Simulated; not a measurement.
Species: the copernicium ion Cn15+. Configuration: [Hg] 5f(5/2: 6, 7/2: 7) 6p(1/2: 2, 3/2: 2) (not the ground configuration). Calculated with a radial shooting solver on a logarithmic mesh with Libxc functionals: Dirac Kohn-Sham, PBE, spin-unpolarised, spherical densities, finite nucleus; Fermi nuclear charge, rms radius 6.07 fm (estimated from 0.836 A^(1/3) + 0.57 fm).

Spin-orbit splittings of the eigenvalues, e(l+1/2) - e(l-1/2), with zeta = 2 splitting/(2l+1) and mean radii in bohr:

| shell | occ. | splitting (eV) | zeta (eV) | <r> j=l-1/2 | <r> j=l+1/2 |
|---|---|---|---|---|---|
| 2p | 6 | 10840 | 7227 | 0.03121 | 0.04461 |
| 3p | 6 | 2620 | 1747 | 0.09861 | 0.1225 |
| 3d | 10 | 447.8 | 179.1 | 0.1044 | 0.1108 |
| 4p | 6 | 746.3 | 497.5 | 0.2245 | 0.2680 |
| 4d | 10 | 120.7 | 48.26 | 0.2593 | 0.2708 |
| 4f | 14 | 35.50 | 10.14 | 0.2500 | 0.2554 |
| 5p | 6 | 214.8 | 143.2 | 0.4597 | 0.5438 |
| 5d | 10 | 30.82 | 12.33 | 0.5729 | 0.5971 |
| 5f | 13 | 6.857 | 1.959 | 0.6731 | 0.6863 |
| 6p | 4 | 55.41 | 36.94 | 0.9306 | 1.085 |

The run behind this took 0.15 s of wall time on one thread (processor not recorded).
